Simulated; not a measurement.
`CCCCCCCCCCCCCCCC[Si](Cl)(Cl)Cl`, relaxed as a singlet with RKS PBE-D4/def2-SVP, starting from the GFN2-xTB geometry. Force threshold 0.03 eV/Å.

Single mean-field runs in def2-SVP are fitted with def2-universal-jkfit.

Start:

```xyz
53

C    -0.472   -6.372   -4.110
C    -1.829   -5.875   -3.625
C    -1.727   -5.160   -2.280
C    -3.082   -4.636   -1.812
C    -3.055   -4.036   -0.405
C    -2.108   -2.849   -0.220
C    -2.458   -1.652   -1.101
C    -1.515   -0.464   -0.900
C    -1.651    0.187    0.476
C    -0.922    1.527    0.586
C     0.597    1.383    0.525
C     1.338    2.716    0.635
C     1.288    3.324    2.036
C     2.049    4.647    2.140
C     3.562    4.483    2.035
C     4.306    5.824    2.084
Si    4.354    6.693    3.784
Cl    5.815    8.103    3.746
Cl    4.792    5.342    5.223
Cl    2.619    7.619    4.260
H    -0.568   -6.873   -5.070
H     0.221   -5.540   -4.225
H    -0.047   -7.075   -3.396
H    -2.513   -6.722   -3.535
H    -2.249   -5.188   -4.364
H    -1.328   -5.849   -1.532
H    -1.024   -4.331   -2.377
H    -3.796   -5.464   -1.811
H    -3.451   -3.895   -2.524
H    -2.764   -4.818    0.301
H    -4.069   -3.720   -0.144
H    -2.154   -2.546    0.828
H    -1.082   -3.161   -0.424
H    -3.483   -1.338   -0.892
H    -2.409   -1.951   -2.150
H    -0.488   -0.802   -1.052
H    -1.733    0.287   -1.664
H    -2.713    0.351    0.677
H    -1.268   -0.485    1.245
H    -1.203    1.993    1.532
H    -1.254    2.186   -0.220
H     0.868    0.918   -0.425
H     0.931    0.719    1.326
H     0.910    3.424   -0.080
H     2.379    2.549    0.353
H     0.248    3.508    2.307
H     1.697    2.613    2.756
H     1.810    5.112    3.098
H     1.702    5.318    1.351
H     3.916    3.834    2.838
H     3.806    3.998    1.089
H     5.337    5.654    1.767
H     3.866    6.490    1.339
```

```
step  energy (eV)  largest force component (eV/Å)  SCF passes
   1  -62512.8917                           1.104          19
   2  -62513.2631                           0.294          18
   3  -62513.2972                           0.079          18
   4  -62513.2996                           0.020          19
```

Force components are those of the run's own axes.

End:

```xyz
53

C    -0.455   -6.417   -4.155
C    -1.815   -5.922   -3.658
C    -1.753   -5.213   -2.301
C    -3.111   -4.704   -1.806
C    -3.094   -4.086   -0.399
C    -2.165   -2.876   -0.209
C    -2.487   -1.678   -1.111
C    -1.574   -0.461   -0.909
C    -1.697    0.213    0.465
C    -0.927    1.535    0.601
C     0.598    1.397    0.506
C     1.371    2.717    0.645
C     1.313    3.351    2.041
C     2.073    4.678    2.175
C     3.595    4.551    2.032
C     4.361    5.883    2.114
Si    4.406    6.739    3.781
Cl    5.893    8.182    3.772
Cl    4.828    5.364    5.276
Cl    2.625    7.684    4.267
H    -0.534   -6.925   -5.137
H     0.262   -5.576   -4.270
H    -0.004   -7.138   -3.441
H    -2.524   -6.778   -3.590
H    -2.259   -5.229   -4.409
H    -1.321   -5.907   -1.543
H    -1.033   -4.366   -2.371
H    -3.835   -5.549   -1.811
H    -3.515   -3.971   -2.539
H    -2.806   -4.873    0.334
H    -4.131   -3.787   -0.127
H    -2.217   -2.563    0.857
H    -1.106   -3.180   -0.374
H    -3.548   -1.374   -0.950
H    -2.425   -1.992   -2.176
H    -0.519   -0.770   -1.087
H    -1.802    0.295   -1.694
H    -2.775    0.402    0.671
H    -1.358   -0.485    1.263
H    -1.198    2.005    1.571
H    -1.275    2.244   -0.186
H     0.865    0.933   -0.468
H     0.950    0.681    1.285
H     0.985    3.448   -0.103
H     2.432    2.536    0.365
H     0.253    3.526    2.324
H     1.707    2.625    2.789
H     1.833    5.133    3.160
H     1.694    5.400    1.416
H     3.981    3.858    2.812
H     3.841    4.076    1.058
H     5.433    5.738    1.854
H     3.964    6.625    1.386
```

By distances, no bond broke or formed. The bond that changes most is Si17–Cl19, from 2.02 to 2.07 Å (atoms count from 1).

No frequencies were taken in this run, so the end may be a saddle point.

It took 19 s on 2 threads of AMD EPYC 7R13 on a shared host and a share (18 GiB) of an NVIDIA H100 80GB HBM3, peak host memory 0.92 GiB.
